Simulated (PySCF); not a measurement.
# SMILES ClC1=C=CCCCCC1, C$_{8}$H$_{11}$Cl

Geometry (Å), atoms numbered from 1 in this order:
```xyz
20

Cl    1.2416    2.3403    1.9797
C     0.9544    1.9569    0.2998
C    -0.1827    2.2463   -0.2823
C    -1.3185    2.0400   -0.9044
C    -1.9879    0.6944   -0.7654
C    -1.1226   -0.3690   -0.0895
C     0.1652   -0.7676   -0.8492
C     1.5149   -0.4098   -0.2094
C     1.9567    1.0516   -0.3579
H    -1.7797    2.7950   -1.5524
H    -2.9413    0.8066   -0.2180
H    -2.2716    0.3571   -1.7796
H    -1.7514   -1.2633    0.0444
H    -0.8683   -0.0308    0.9289
H     0.1582   -1.8613   -0.9809
H     0.1345   -0.3543   -1.8734
H     2.2963   -1.0452   -0.6591
H     1.4929   -0.6683    0.8636
H     2.9542    1.1997    0.0829
H     2.0232    1.3116   -1.4259
```

Method: quadratic response CAM-B3LYP/aug-cc-pVDZ first hyperpolarisability, Taylor convention, gas phase (PySCF). Geometry: PBE0-D3(BJ)/def2-SVP.

(1) Give the tensor of the static β(0;0,0) in the axes of these coordinates.

Answers

(1) In au, Taylor convention; rows are the first index (the induced dipole):
```csv
,xx,yy,zz,xy,xz,yz
x,+17.4,+14.8,+15.9,-21.2,+15.6,-22.6
y,-21.2,-29.6,-26.8,+14.8,-22.6,+3.9
z,+15.6,+3.9,+36.3,-22.6,+15.9,-26.8
```
Norm of βᵢ = ⅓ Σⱼ (βᵢⱼⱼ + βⱼᵢⱼ + βⱼⱼᵢ): 107.0 au, hyper-Rayleigh value 44.1 au.

Time and hardware: the PySCF run behind this (20 atoms in its input) took 96 s (wall time) on one thread of Arm Neoverse V2, with a peak memory of 1.4 GiB. The host was shared, so the time is rough.
